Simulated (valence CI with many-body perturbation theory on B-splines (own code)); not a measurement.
**E1 line list for Ts¹¹¹⁺**

Method: configuration interaction combined with many-body perturbation theory (CI+MBPT): four valence electrons over a frozen Dirac-Fock core [He], a basis of 11 s, 11 p, 10 d, 8 f, 5 g, 2 h functions for each j, with the one-electron correlation potential Σ1, the two-electron term Σ2, the three-electron term Σ3, Breit, model QED; selected CI, second order for the rest, scaled by the run's own slope (own B-spline code, finite nucleus).

No measured spectrum was set against this ion. As an estimate, large intervals hold to a few tenths of a per cent, small ones and those within an open d or f shell to about a per cent. Among the levels kept, up to 1500 cm⁻¹ of a level comes from second order outside the variational space, and about a tenth of that is noise between levels of different J, which matters for small intervals. The start configuration was taken from a lighter ion of the sequence.

Lines 51 to 100 of 388 in falling wavelength, among levels below 3548.5 Ry, chosen from the strongest by gf and those to the six lowest levels. Wavelengths and rates use the calculated energies. Electric multipoles are in the length gauge with retardation, E1 and E2 with the static RPA response of the core. Weak lines are less certain than strong ones. Lines between different terms over intervals too small for the method are left out, as are lines whose strength nearly cancels. The highest levels of a list are the least certain.

Levels are named by their leading jj configuration (3d3/2^4 stands for four electrons in 3d with j = 3/2), which in mixed levels can hold well under half, so a name can repeat and another be missing. Letters in brackets count levels of one name in rising energy.

```tsv
λ vac (nm)	Upper	Lower	A (s⁻¹)	log gf	Branch %
2.691	(2s 2p1/2^2 3p3/2) J=1	(2s^2 2p1/2 3p3/2) J=2	2.44e+10	-2.10	0.0
2.671	(2s 2p1/2^2 2p3/2) J=2	(2s^2 2p1/2 2p3/2) J=1	1.50e+10	-2.10	6.6
2.663	(2s 2p1/2^2 3p1/2) J=1	(2s^2 2p1/2 3p1/2) J=1	1.89e+10	-2.22	0.0
2.587	(2s 2p1/2^2 3p1/2) J=0	(2s^2 2p1/2 3p1/2) J=1	5.36e+10	-2.27	0.1
2.503	(2p1/2^2 2p3/2^2) J=2	(2s 2p1/2 2p3/2^2) J=1 [b]	1.31e+10	-2.21	0.0
2.493	(2p1/2^2 2p3/2^2) J=2	(2s 2p1/2 2p3/2^2) J=1 [a]	5.39e+09	-2.60	0.0
2.466	(2p1/2^2 2p3/2^2) J=2	(2s 2p1/2 2p3/2^2) J=2 [b]	2.10e+10	-2.02	0.0
2.357	(2s 2p1/2 2p3/2^2) J=2 [b]	(2s^2 2p3/2^2) J=2	1.44e+10	-2.22	0.0
2.333	(2s 2p1/2 2p3/2^2) J=1 [a]	(2s^2 2p3/2^2) J=2	6.36e+09	-2.81	0.0
2.330	(2p1/2 2p3/2^3) J=1	(2s 2p3/2^3) J=2	3.74e+10	-2.04	0.0
2.325	(2s 2p1/2 2p3/2^2) J=1 [b]	(2s^2 2p3/2^2) J=2	1.58e+10	-2.42	0.0
2.308	(2p1/2 2p3/2^3) J=2	(2s 2p3/2^3) J=2	2.37e+10	-2.02	0.0
2.267	(2s 2p1/2^2 3s) J=0	(2s^2 2p1/2 3s) J=1	9.70e+09	-3.13	0.0
1.978	(2p1/2^2 2p3/2^2) J=0	(2s 2p1/2 2p3/2^2) J=1 [b]	5.54e+10	-2.49	0.0
1.972	(2p1/2^2 2p3/2^2) J=0	(2s 2p1/2 2p3/2^2) J=1 [a]	1.31e+11	-2.12	0.0
1.938	(2s 2p1/2^2 2p3/2) J=1	(2s^2 2p1/2 2p3/2) J=2	6.47e+10	-1.96	0.0
1.922	(2s 2p1/2^2 2p3/2) J=1	(2s^2 2p1/2 2p3/2) J=1	1.32e+10	-2.66	0.0
1.732	(2p1/2^2 2p3/2^2) J=2	(2s 2p1/2 2p3/2^2) J=3	1.28e+11	-1.54	0.0
1.666	(2p1/2^2 2p3/2^2) J=2	(2s 2p1/2 2p3/2^2) J=2 [a]	3.54e+10	-2.13	0.0
1.339	(2s 2p1/2^2 3d5/2) J=3	(2s 2p1/2^2 3p3/2) J=2	2.48e+12	-0.33	0.0
1.332	(2s 2p1/2^2 3d5/2) J=2	(2s 2p1/2^2 3p3/2) J=1	2.32e+12	-0.51	0.0
1.323	(2s^2 2p1/2 3d5/2) J=2	(2s^2 2p1/2 3p3/2) J=1	2.37e+12	-0.51	0.0
1.317	(2s^2 2p1/2 3d5/2) J=3	(2s^2 2p1/2 3p3/2) J=2	2.63e+12	-0.32	0.0
1.316	(2s^2 2p1/2 3d5/2) J=2	(2s^2 2p1/2 3p3/2) J=2	2.79e+11	-1.44	0.0
1.304	(2s 2p1/2^2 3d5/2) J=2	(2s 2p1/2^2 3p3/2) J=2	2.74e+11	-1.46	0.0
0.9908	(2s 2p1/2^2 3d5/2) J=3	(2s^2 2p1/2 3d3/2) J=2	1.27e+09	-3.88	0.0
0.9900	(2s 2p1/2^2 3d5/2) J=2	(2s^2 2p1/2 3d3/2) J=1	2.35e+10	-2.76	0.0
0.9713	(2s 2p1/2^2 3d5/2) J=2	(2s^2 2p1/2 3d3/2) J=2	8.73e+07	-5.21	0.0
0.6801	(2s^2 2p1/2 4s) J=1	(2p1/2 2p3/2^3) J=2	4.75e+04	-9.01	0.0
0.6794	(2s^2 2p1/2 4s) J=0	(2p1/2 2p3/2^3) J=1	4.80e+04	-9.48	0.0
0.6782	(2s^2 2p1/2 4s) J=1	(2p1/2 2p3/2^3) J=1	9.18e+03	-9.72	0.0
0.5585	(2s^2 2p1/2 4p1/2) J=1	(2s 2p3/2^3) J=1	1.15e+04	-9.79	0.0
0.5483	(2s^2 2p1/2 4p1/2) J=0	(2s 2p3/2^3) J=1	3.14e+04	-9.85	0.0
0.5381	(2s 2p1/2^2 4p1/2) J=1	(2p1/2 2p3/2^3) J=2	1.27e+04	-9.78	0.0
0.5373	(2s 2p1/2^2 4p1/2) J=0	(2p1/2 2p3/2^3) J=1	7.01e+05	-8.52	0.0
0.5369	(2s 2p1/2^2 4p1/2) J=1	(2p1/2 2p3/2^3) J=1	2.94e+04	-9.42	0.0
0.5164	(2s^2 2p1/2 4p1/2) J=1	(2s 2p3/2^3) J=2	2.76e+05	-8.48	0.0
0.4750	(2s 2p1/2^2 4s) J=1	(2s 2p3/2^3) J=1	5.76e+04	-9.23	0.0
0.4699	(2s 2p1/2^2 4s) J=0	(2s 2p3/2^3) J=1	3.12e+05	-8.99	0.0
0.4442	(2s 2p1/2^2 4s) J=1	(2s 2p3/2^3) J=2	3.70e+05	-8.48	0.0
0.3661	(2s 2p3/2^3) J=2	(2s 2p1/2^2 3d5/2) J=2	4.05e+04	-9.39	0.0
0.3634	(2s 2p3/2^3) J=2	(2s 2p1/2^2 3d5/2) J=3	5.71e+05	-8.25	0.0
0.3475	(2s 2p3/2^3) J=1	(2s 2p1/2^2 3d5/2) J=2	6.64e+05	-8.44	0.0
0.3213	(2s^2 2p1/2 3p3/2) J=1	(2s 2p1/2^2 3p1/2) J=0	6.60e+11	-2.51	0.2
0.3205	(2s^2 2p1/2 3p3/2) J=2	(2s 2p1/2^2 3p1/2) J=1	2.64e+11	-2.69	0.1
0.3201	(2s^2 2p1/2 3p3/2) J=1	(2s 2p1/2^2 3p1/2) J=1	1.40e+11	-3.19	0.0
0.3071	(2s^2 2p1/2 3d3/2) J=1	(2s 2p1/2^2 3s) J=0	7.65e+12	-1.49	0.0
0.3008	(2s^2 2p1/2 3d3/2) J=2	(2s 2p1/2^2 3s) J=1	5.02e+10	-3.47	0.0
0.2991	(2s^2 2p1/2 3d3/2) J=1	(2s 2p1/2^2 3s) J=1	7.98e+11	-2.49	0.0
0.2939	(2s 2p3/2^3) J=2	(2s 2p1/2^2 3d3/2) J=1	3.86e+04	-9.60	0.0
```

Run time: the run behind this took 2.1 min of wall time on one thread of Intel Xeon Platinum 8259CL (Skylake/Cascade Lake). The host was shared with other jobs, which can slow a run.
